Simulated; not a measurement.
All-electron atom: Mg IV in [He] 2s2 2p5. Calculated with a radial shooting solver on a logarithmic mesh with Libxc functionals: scalar-relativistic Kohn-Sham, revPBE, spin-polarised, spherical densities, finite nucleus; open shells are filled with parallel spins first; Fermi nuclear charge, rms radius 3.057 fm.

Local quantities along the radius. ELF = 1/(1 + alpha^2) is the electron localisation function; alpha = (tau - tau_W)/tau_unif compares the Pauli kinetic energy density with that of the uniform gas (summed over spins); 4 pi r^2 rho is in e/bohr; s = |grad rho|/(2 (3 pi^2)^(1/3) rho^(4/3)) is the reduced gradient; -r V(r) is the screened charge that the Kohn-Sham potential of spin up presents (atomic units). tau is taken from the large components.

| r (bohr) | ELF | alpha | 4 pi r^2 rho | s | -r V(r) |
|---|---|---|---|---|---|
| 0.007665 | 1.000 | 0.007292 | 0.6890 | 0.4142 | 11.82 |
| 0.009362 | 1.000 | 0.007680 | 0.9852 | 0.4169 | 11.77 |
| 0.01143 | 1.000 | 0.008197 | 1.396 | 0.4213 | 11.71 |
| 0.01397 | 1.000 | 0.008888 | 1.957 | 0.4278 | 11.64 |
| 0.01706 | 1.000 | 0.009824 | 2.707 | 0.4366 | 11.55 |
| 0.021 | 1.000 | 0.01118 | 3.727 | 0.4487 | 11.44 |
| 0.02565 | 1.000 | 0.01303 | 4.967 | 0.4639 | 11.31 |
| 0.03133 | 1.000 | 0.01573 | 6.459 | 0.4836 | 11.15 |
| 0.03827 | 1.000 | 0.01982 | 8.155 | 0.5089 | 10.96 |
| 0.04674 | 0.999 | 0.02633 | 9.932 | 0.5415 | 10.74 |
| 0.05755 | 0.999 | 0.03784 | 11.64 | 0.5857 | 10.46 |
| 0.07029 | 0.997 | 0.05802 | 12.86 | 0.6411 | 10.16 |
| 0.08585 | 0.991 | 0.09736 | 13.35 | 0.7124 | 9.814 |
| 0.1049 | 0.968 | 0.1807 | 12.91 | 0.8012 | 9.424 |
| 0.1291 | 0.873 | 0.3806 | 11.50 | 0.9048 | 8.970 |
| 0.1577 | 0.598 | 0.8193 | 9.626 | 0.9775 | 8.486 |
| 0.1926 | 0.282 | 1.598 | 7.940 | 0.9280 | 7.953 |
| 0.2352 | 0.177 | 2.156 | 7.138 | 0.6772 | 7.379 |
| 0.2873 | 0.258 | 1.698 | 7.541 | 0.3975 | 6.841 |
| 0.3538 | 0.524 | 0.9538 | 8.869 | 0.3069 | 6.287 |
| 0.4321 | 0.748 | 0.5797 | 10.08 | 0.3670 | 5.724 |
| 0.5278 | 0.842 | 0.4325 | 10.24 | 0.4878 | 5.172 |
| 0.6446 | 0.867 | 0.3921 | 8.930 | 0.6515 | 4.674 |
| 0.7873 | 0.849 | 0.4213 | 6.523 | 0.8827 | 4.258 |
| 0.9694 | 0.773 | 0.5414 | 3.797 | 1.260 | 3.906 |
| 1.184 | 0.595 | 0.8247 | 1.783 | 1.877 | 3.633 |
| 1.446 | 0.302 | 1.522 | 0.6435 | 3.008 | 3.483 |
| 1.766 | 0.077 | 3.471 | 0.1709 | 5.324 | 3.452 |
| 2.157 | 0.010 | 10.16 | 0.03111 | 10.73 | 3.357 |

On this mesh the ELF has minima near r = 0.24 bohr, which separate the shells, and maxima near 0.64 (0.87).

Timing: the run behind this needed 0.07 s of wall time on one thread of Arm Neoverse V2. The host was shared with other jobs, which can slow a run.
